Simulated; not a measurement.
Calculated with an electronic-structure code (gas phase, PBE0-D4/def2-TZVP geometries, no zero-point term in ΔE). CBS: MP2 limit from def2 TZ/QZ plus the TZ coupled-cluster correction, frozen cores. DFT in def2-TZVPP. B3LYP here is the variant with VWN-RPA as its local correlation; programs differ in this. Elements past krypton have def2 core potentials. For Sn, Y outer-core shells are correlated without core-valence functions, which leaves a few kJ/mol of doubt a bond. One conformer a species, not always the lowest.

Reaction (substitution at a C–Si bond): `C[SiH2][NH][SnH3]` + `[NH2][Y]([NH2])[OH]` → `C[O][Y]([NH2])[NH2]` + `[SiH3][NH][SnH3]`

CCSD(T)/CBS gives +102.9 kJ/mol.

Task: Another level gave +93.8 kJ/mol. Which?
A. MP2/def2-TZVPP
B. B3LYP/def2-TZVPP
C. B3LYP-D4/def2-TZVPP
D. r2SCAN/def2-TZVPP

Result: C. B3LYP-D4 93.8, B3LYP 87.3, r2SCAN 98.9, MP2/def2-TZVPP 104.9 kJ/mol.

Largest T1 diagnostic among the species: 0.013.

The D4 term adds +6.5 kJ/mol with B3LYP and +3.6 kJ/mol with PBE0; it sums over pairs of atoms, weighted by their polarisabilities, and B3LYP, whose exchange is more repulsive, gets the larger term. In def2-TZVPP, CCSD(T) changes the Hartree–Fock value by +15.9 kJ/mol (the triples alone add +1.1 kJ/mol) and MP2 changes it by +23.5 kJ/mol.

CCSD(T)/CBS has its own doubt, a few kJ/mol and more with outer-core shells, so smaller differences from it don't rank the levels.

Wall-clock times of runs on species here (9 to 13 atoms): PBE0-D4/def2-TZVPP single point (4 runs), 2 to 8.5 s each; B3LYP-D4/def2-TZVPP single point (4 runs), 3.1 to 15 s each; PBE0-D4/def2-TZVP vibrational analysis (3 runs), 76 s to 7 min each; CCSD(T)/def2-TZVPP single point (4 runs), 97 s to 13 min each. They ran on 2 to 4 threads of various AMD EPYC and Arm Neoverse processors. The hosts were shared, so the times are rough. The program was a development build.
